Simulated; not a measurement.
Gas-phase electronic energies from the program, PBE0-D4/def2-TZVP geometries. CCSD(T)/CBS adds triple-zeta CCSD(T) − MP2 to the extrapolated MP2 energy (def2 sets, frozen cores). Functionals use def2-TZVPP. B3LYP here is the variant with VWN-RPA as its local correlation; programs differ in this. For As outer-core shells are correlated without core-valence functions, which leaves a few kJ/mol of doubt a bond. Scalar relativity is left out up to krypton. One conformer a species, not always the lowest.

Consider the redistribution: `O[SiH2]C[AsH2]` + `FC[SiH2][SiH3]` → `[SiH3]C[AsH2]` + `OC(F)[SiH2][SiH3]`.

`O[SiH2]C[AsH2]`:

Z-matrix (Å, degrees):
```
Si
C 1 1.861
O 1 1.652 2 114.1
H 1 1.491 2 107.7 3 -122.9
H 1 1.482 2 109.2 3 117.4
As 2 1.981 1 111.8 3 -176.1
H 2 1.093 1 111.7 3 -56.4
H 2 1.093 1 112.2 3 64.2
H 3 0.957 1 117.9 2 -74.9
H 6 1.526 2 95.8 1 47.8
H 6 1.527 2 95.9 1 -44.3
```

`FC[SiH2][SiH3]`:

```xyz
11

F     1.924   -1.065   -0.519
C     0.696   -1.577   -0.111
Si   -0.301   -0.242    0.806
Si   -0.483    1.686   -0.506
H     0.886   -2.445    0.528
H     0.160   -1.925   -1.000
H    -1.649   -0.817    1.082
H     0.355    0.067    2.105
H    -1.382    2.669    0.156
H     0.850    2.313   -0.706
H    -1.057    1.337   -1.835
```

`[SiH3]C[AsH2]`:

Cartesian coordinates in Å:
```
Si -0.485 0.910 0.689
C 0.689 -0.511 0.385
As 0.510 -1.348 -1.401
H -0.301 1.496 2.047
H -1.889 0.435 0.568
H -0.251 1.977 -0.320
H 1.728 -0.187 0.477
H 0.539 -1.306 1.120
H 0.473 -0.038 -2.182
H -1.013 -1.428 -1.384
```

`OC(F)[SiH2][SiH3]`:

```xyz
12

O    -1.810   -1.831   -0.107
C    -1.181   -0.693    0.344
F    -0.685   -0.903    1.636
Si    0.287   -0.272   -0.816
Si    1.568    1.425    0.161
H    -2.635   -1.955    0.374
H    -1.882    0.148    0.445
H     1.084   -1.508   -1.027
H    -0.280    0.183   -2.115
H     0.693    2.577    0.511
H     2.603    1.894   -0.799
H     2.237    0.935    1.393
```

```
             level  ΔE (eV)
           PBE0-D4     1.44
          B3LYP-D4     1.48
               PBE     1.38
            r2SCAN     1.48
   CCSD/def2-TZVPP     1.53
     HF/def2-QZVPP     1.58
    MP2/def2-QZVPP     1.62
SCS-MP2/def2-QZVPP     1.60
```

Q: What does CCSD(T)/CBS give? (Estimate.)

A: Computed: +1.55 eV. The listed levels differ from it by -0.11, -0.07, -0.17, -0.07, -0.02, 0.03, 0.07, 0.05 eV.

Largest T1 diagnostic among the species: 0.013.

From PBE to PBE0 (25 % exact exchange), in def2-TZVPP and without D4, ΔE moves by +0.06 eV.

CCSD(T)/CBS has its own doubt, a few kJ/mol and more with outer-core shells, so smaller differences from it don't rank the levels.

Wall-clock times of runs on species here (10 to 12 atoms): PBE0-D4/def2-TZVPP single point (4 runs), 1.9 to 5.5 s each on 2 to 4 threads; B3LYP-D4/def2-TZVPP single point (4 runs), 3.2 to 8 s each on 2 to 4 threads; MP2/def2-QZVPP single point (4 runs), 15 to 45 s each on 2 to 4 threads; PBE0-D4/def2-TZVP relaxation (4 runs), 20 to 49 s each on 2 to 4 threads; CCSD(T)/def2-TZVPP single point (4 runs), 74 s to 3.7 min each on 2 to 4 threads; PBE0-D4/def2-TZVP vibrational analysis, 3.5 min on 2 threads. They ran on Arm Neoverse V1 or Arm Neoverse V2. The hosts were shared, and the program was a development build.
